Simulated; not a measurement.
PBE against CCSD(T) for SbHF, multiplicity 2. Each level is taken at its own relaxed geometries (where no basis is named, def2-TZVP with def2 ECPs; correlated levels with the program's default frozen cores; DFT functionals carry a dispersion term only where D3 is named).

The structure compared is the lowest at CCSD(T) among those that both levels reach and that pass the checks made (modes over 15 cm⁻¹, clear bonding, no singlet with degenerate open orbitals and, where defined, T1 under 0.022 for singlets or 0.03 for open shells and <S²> within 0.1 of the pure value). Its geometry at PBE:

```xyz
3

Sb     0.0948     0.0000    -0.8395
H      1.2966     0.0000     0.4182
F     -1.3914     0.0000     0.4212
```
Charge 0, spin multiplicity 2.

```tsv
quantity	HF	PBE	MP2	CCSD(T)
mean F–Sb bond (Å)	1.893	1.949	1.919	…
mean Sb–H bond (Å)	1.703	1.740	1.699	…
highest mode (cm⁻¹)	2050	1841	2024	…
harmonic zero-point energy (kcal/mol)	4.92	4.36	4.78	…
```

Question: Estimate the withheld CCSD(T) values from the levels shown.

Answer: 
- mean F–Sb bond (Å), CCSD(T): 1.918
- mean Sb–H bond (Å), CCSD(T): 1.712
- highest mode (cm⁻¹), CCSD(T): 1949
- harmonic zero-point energy (kcal/mol), CCSD(T): 4.65

PBE − CCSD(T): mean F–Sb bond (Å) +0.031; mean Sb–H bond (Å) +0.028; highest mode (cm⁻¹) -108; harmonic zero-point energy (kcal/mol) -0.29.

The ab initio and DFT runs are unrestricted. Only some starts were tried; other isomers or loose complexes may lie lower. Modes are matched by rank, not by symmetry. 

CCSD(T) is a level with limits of its own, so these are differences from it and not errors. Differences are taken before rounding.
Like structures have the same bonds, angles within 12° and torsions within 30°; open shells and d-metal species must also agree within 0.045 Å and 12 % in the top mode, and such a diatomic may not be both longer by over 0.015 Å and stiffer by over 3 % at one level, to screen out the grossest mismatches of electronic state.
Spin–orbit coupling is left out, which matters for heavy atoms.
CCSD(T): Frozen orbitals beyond the core potentials: 5.
Bonds are judged by distance (1.2 times the sum of covalent radii, 1.32 for bridging hydrogen, 1.5 where pieces are held stiffly; atoms across a flat four-ring of two O, N, S or halogen bridges, and doubly bridged s-block atoms, are not joined).
